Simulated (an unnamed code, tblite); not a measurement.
Species of one formula, C8H12Br2N4V²⁺ (doublet), each relaxed with r2SCAN-D4/def2-SVP in the unnamed code.

The xTB rows come from tblite. Correlated methods freeze 35 core orbitals; core or outer-core shells of Br, V are correlated, in sets that lack core-valence functions. Single mean-field runs in def2-TZVP are fitted with def2-universal-jkfit.

Run but left out: HF/def2-SVP, MP2/def2-SVP (B: ⟨S²⟩ 1.75, where a pure state has 0.75).

A: At r2SCAN-D4/def2-TZVP, B97M-V/def2-TZVP, PBE0-D4/def2-SVP the charge 2 doublet is spin-contaminated (final ⟨S²⟩ up to 0.85, 0.75 for a pure state).

Other spin states weren't relaxed.

A: trans-[VBr2(NCMe)4]2+ (C8H12Br2N4V²⁺)

B: cis-[VBr2(NCMe)4]2+ (C8H12Br2N4V²⁺)

Task: Estimate their order by electronic energy at PBE0-D4/def2-TZVP, counted from the lowest.

Result: A (0.0) < B (4.9), in kcal/mol.

Task: Do the other levels pick the same lowest one?

Result: Not GFN2-xTB. Energies above each level's lowest (kcal/mol):

```csv
level,A,B
GFN1-xTB,0.0,2.0
GFN2-xTB,1.2,0.0
PBE-D4/def2-SVP,0.0,5.3
PBE-D4/def2-TZVP,0.0,5.1
r2SCAN-D4/def2-TZVP,0.0,5.0
B97M-V/def2-TZVP,0.0,4.9
PBE0-D4/def2-SVP,0.0,5.2
PBE0-D4/def2-TZVP,0.0,4.9
RPA@PBE/def2-SVP,0.0,3.6
```
Point groups (tolerance 0.1 Å): A not assigned, B not assigned. A and B have the same bonds, so they are conformers or stereoisomers.

The unnamed code was a development build.
